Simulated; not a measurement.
The numbers below are computed, except where a source is named.
All-electron atom: Cf2+ in [Rn] 5f10 (the NIST ground configuration).

Code: a radial shooting solver on a logarithmic mesh with Libxc functionals. Model: Dirac Kohn-Sham, OLYP, spin-unpolarised, spherical densities, finite nucleus; open shells fill j = l - 1/2 first; Fermi nuclear charge, rms radius 5.84 fm (estimated from 0.836 A^(1/3) + 0.57 fm).

Energy parts (hartree):
total: -33085.2878
kinetic: 41990.0960
electron-nucleus: -86718.1615
Hartree: 12192.3903
exchange-correlation: -549.6126

Orbitals (lengths in bohr, moments of r in powers of bohr):
orbital  occ.  eigenvalue (hartree)   <1/r>
1s1/2       2             -4965.139   137.7
2s1/2       2             -951.0949   35.37
2p1/2       2             -920.4962   35.40
2p3/2       4             -727.0355   24.53
3s1/2       2             -245.2895   12.77
3p1/2       2             -231.0231   12.70
3p3/2       4             -185.6997   9.809
3d3/2       4             -163.1335   9.716
3d5/2       6             -154.2802   9.174
4s1/2       2             -65.09123   5.484
4p1/2       2             -58.47636   5.380
4p3/2       4             -46.27538   4.388
4d3/2       4             -35.77945   4.216
4d5/2       6             -33.58665   4.025
4f5/2       6             -19.74380   3.782
4f7/2       8             -19.14205   3.710
5s1/2       2             -15.19939   2.480
5p1/2       2             -12.49592   2.370
5p3/2       4              -9.39108   1.991
5d3/2       4              -5.42385   1.772
5d5/2       6              -4.96231   1.695
6s1/2       2              -2.57641   1.030
6p1/2       2              -1.78015  0.9132
6p3/2       4              -1.29873  0.7506
5f5/2       6              -0.69961   1.160
5f7/2       4              -0.63945   1.122

The highest occupied level is 5f7/2 at -17.400 eV. The density falls to 0.001 e/bohr^3 at r = 3.60 bohr.

Timing: the calculation behind this took 0.26 s (wall time) on one thread (processor not recorded).
